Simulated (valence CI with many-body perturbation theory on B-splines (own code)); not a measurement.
## Ts45+: calculated level list

Level of theory: valence CI with perturbative core correlation (CI+MBPT): four valence electrons over a frozen Dirac-Fock core [Xe] 4f14, radial functions for each j: 7 s, 7 p, 8 d, 6 f, 4 g, 1 h, with the one-electron correlation potential Σ1 (screened to all orders), the two-electron term Σ2, the three-electron term Σ3, Breit, model QED; selected single and double excitations, second order for the rest, scaled by the run's own slope (own B-spline code, finite nucleus).

No measured spectrum was set against this ion. As an estimate, large intervals hold to a few tenths of a per cent, small ones and those within an open d or f shell to about a per cent. Excitations out of the core, of the other parity, are not computed and may begin above about 146 eV (a cautious bound); beyond it only levels of the ground parity were kept, without lifetimes. The start configuration was taken from a lighter ion of the sequence.

Levels 1 to 34 of 34, with energies above the lowest level, (5d3/2^4) J=0. "Leading %" is the weight of the configuration and term that name the level; weights of strongly mixed levels are sums over their largest components and can fall short. In the jj column 3d3/2^4 stands for four electrons in 3d with j = 3/2. Lifetimes count E1, E2, E3, M1 and M2 decay at the calculated energies, and are blank where another channel may lead or the interval is too uncertain; long ones can be off by a factor of two.

```csv
No.,Configuration,Term,J,E (eV),Leading %,Leading jj,g,Lifetime
1,5d4,3P,0,0.00,62,5d3/2^4 (100 %),,
2,5d4,5D,1,49.25,53,5d3/2^3 5d5/2 (100 %),1.496,697 ns
3,5d4,3F,4,53.87,27,5d3/2^3 5d5/2 (100 %),1.053,
4,5d4,5D,2,54.97,23,5d3/2^3 5d5/2 (99 %),1.172,120 μs
5,5d4,3F,3,55.97,32,5d3/2^3 5d5/2 (99 %),1.092,
6,5d4,5D,2,101.42,61,5d3/2^2 5d5/2^2 (99 %),1.355,428 ns
7,5d4,5D,0,101.71,68,5d3/2^2 5d5/2^2 (99 %),,331 ns
8,5d4,3H,4,103.09,41,5d3/2^2 5d5/2^2 (100 %),1.135,695 ns
9,5d4,5D,3,103.48,47,5d3/2^2 5d5/2^2 (99 %),1.200,695 ns
10,5d4,3H,5,105.06,65,5d3/2^2 5d5/2^2 (100 %),1.086,1.45 μs
11,5d4,1I,6,106.46,57,5d3/2^2 5d5/2^2 (100 %),1.067,
12,5d4,3D,1,106.65,47,5d3/2^2 5d5/2^2 (99 %),1.025,794 ns
13,5d4,3F,3,107.50,45,5d3/2^2 5d5/2^2 (99 %),1.041,1.14 μs
14,5d4,3G,4,108.25,50,5d3/2^2 5d5/2^2 (99 %),1.036,3.52 μs
15,5d4,3F,2,108.58,35,5d3/2^2 5d5/2^2 (99 %),1.066,2.28 μs
16,5d4,3F,2,112.92,55,5d3/2^2 5d5/2^2 (99 %),0.959,729 ns
17,5d4,3F,4,114.62,64,5d3/2^2 5d5/2^2 (99 %),1.171,2.65 μs
18,5d4,1D,2,119.19,54,5d3/2^2 5d5/2^2 (99 %),1.077,12.8 μs
19,5d4,1S,0,125.26,60,5d3/2^2 5d5/2^2 (98 %),,3.36 μs
20,5d4,5D,4,155.53,44,5d3/2 5d5/2^3 (99 %),1.188,
21,5d4,5D,3,155.74,39,5d3/2 5d5/2^3 (99 %),1.244,
22,5d4,3D,1,157.47,41,5d3/2 5d5/2^3 (99 %),1.084,
23,5d4,3G,5,158.49,65,5d3/2 5d5/2^3 (100 %),1.137,
24,5d4,3H,6,158.89,57,5d3/2 5d5/2^3 (100 %),1.090,
25,5d4,3F,2,160.89,45,5d3/2 5d5/2^3 (99 %),1.052,
26,5d4,3D,3,161.68,36,5d3/2 5d5/2^3 (99 %),1.086,
27,5d4,1S,0,163.99,62,5d3/2 5d5/2^3 (97 %),,
28,5d4,3P,1,166.36,85,5d3/2 5d5/2^3 (99 %),1.377,
29,5d4,3F,3,166.68,62,5d3/2 5d5/2^3 (100 %),1.059,
30,5d4,1G,4,166.99,59,5d3/2 5d5/2^3 (99 %),1.055,
31,5d4,1D,2,167.79,49,5d3/2 5d5/2^3 (98 %),1.121,
32,5d4,3F,4,211.74,45,5d5/2^4 (99 %),1.179,
33,5d4,3P,2,214.64,28,5d5/2^4 (99 %),1.159,
34,5d4,3P,0,222.66,59,5d5/2^4 (98 %),,
```

The ionisation energy to 5d3 2D_3/2 of the next ion comes out as 1816.1 eV. All 34 levels together are meant to be complete up to 145.94 eV.

Timing: the run behind this needed 67 s of wall time on one thread of Intel Xeon at 2.3 GHz. The host was shared with other jobs.
